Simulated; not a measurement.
Reactions of C2H4N2O (`N=CC(N)=O`).

Computed with an electronic-structure code on PBE0-D4/def2-TZVP structures; ΔE is electronic, products minus reactants. CCSD(T)/CBS is the MP2 limit (def2-TZVPP, def2-QZVPP) plus CCSD(T) − MP2 in def2-TZVPP, frozen cores. This one scheme is used for every species. DFT in def2-TZVPP. B3LYP here is the variant with VWN-RPA as its local correlation; programs differ in this. For Ge outer-core shells are correlated without core-valence functions, which leaves a few kJ/mol of doubt a bond. Scalar relativity is left out up to krypton. One conformer a species, not always the lowest.

```json
{"reaction": "`N=CC(N)=O` + H₂ → `C=N` + `NC=O`", "ωB97X-V (kJ/mol)": "-12", "B3LYP-D4 (kJ/mol)": "-13", "r2SCAN-D4 (kJ/mol)": "-6"}
{"reaction": "`N=CC(N)=O` + NH₃ → `NC(N)=O` + `C=N`", "ωB97X-V (kJ/mol)": "-2", "B3LYP-D4 (kJ/mol)": "1", "r2SCAN-D4 (kJ/mol)": "1"}
{"reaction": "`N=CC(N)=O` + CH₄ → `CC(N)=O` + `C=N`", "ωB97X-V (kJ/mol)": "32", "B3LYP-D4 (kJ/mol)": "35", "r2SCAN-D4 (kJ/mol)": "37"}
{"reaction": "`N=CC(N)=O` + `[SH][GeH3]` → `N=[CH][GeH2][SH]` + `NC=O`", "ωB97X-V (kJ/mol)": "26", "B3LYP-D4 (kJ/mol)": "22", "r2SCAN-D4 (kJ/mol)": "27"}
```

Task: Give the CCSD(T)/CBS values in the same order. (An estimate is asked.)

Result: the program gave: -12, 5, 31, 21 kJ/mol.

Largest T1 diagnostic: 0.016, for `NC=O`.

Wall-clock times of runs on species here (2 to 9 atoms): PBE0-D4/def2-TZVPP single point (10 runs), 0.05 to 2.8 s each; MP2/def2-QZVPP single point (5 runs), 7.5 to 23 s each. They ran on 2 to 4 threads of various AMD EPYC and Arm Neoverse processors (where recorded). Some hosts were shared with other jobs. The program was a development build.
